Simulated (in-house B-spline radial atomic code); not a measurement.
The outermost shell (largest non-relativistic mean radius) with and without relativity; Dirac values are averaged over j. Computed with a B-spline radial code for spherical atoms: non-relativistic Hartree-Fock and Dirac-Hartree-Fock, averages of the configuration (point nuclei without relativity, finite nuclei with it).

| ion | configuration | outermost shell | radius non-relativistic (bohr) | radius Dirac (bohr) | radius change (%) | level non-relativistic (eV) | level Dirac (eV) | spin-orbit splitting (eV) |
| --- | --- | --- | --- | --- | --- | --- | --- | --- |
| Fe3+ | [Ar] 3d5 | 3d | 0.9741 | 0.97787 | 0.38728 | -53.755 | -53.43 | 0.17428 |
| Ga3+ | [Ar] 3d10 | 3d | 0.77384 | 0.77692 | 0.39824 | -65.530 | -65.041 | 0.5344 |
| Ru3+ | [Kr] 4d5 | 4d | 1.4221 | 1.4337 | 0.81431 | -44.656 | -44.073 | 0.40289 |
| Nd3+ | [Xe] 4f3 | 5p | 1.6865 | 1.6554 | -1.8403 | -53.213 | -54.078 | 3.592 |
| Ac3+ | [Xe] 4f14 5d10 6s2 6p6 | 6p | 1.9921 | 1.9205 | -3.5924 | -45.547 | -46.936 | 7.7046 |
| No3+ | [Rn] 5f13 | 6p | 1.6244 | 1.4921 | -8.1428 | -56.581 | -63.528 | 19.616 |

Timing: 12 timed runs behind this took 0.04 to 1.9 s of wall time each (median 0.69 s), on one thread (processor not recorded).
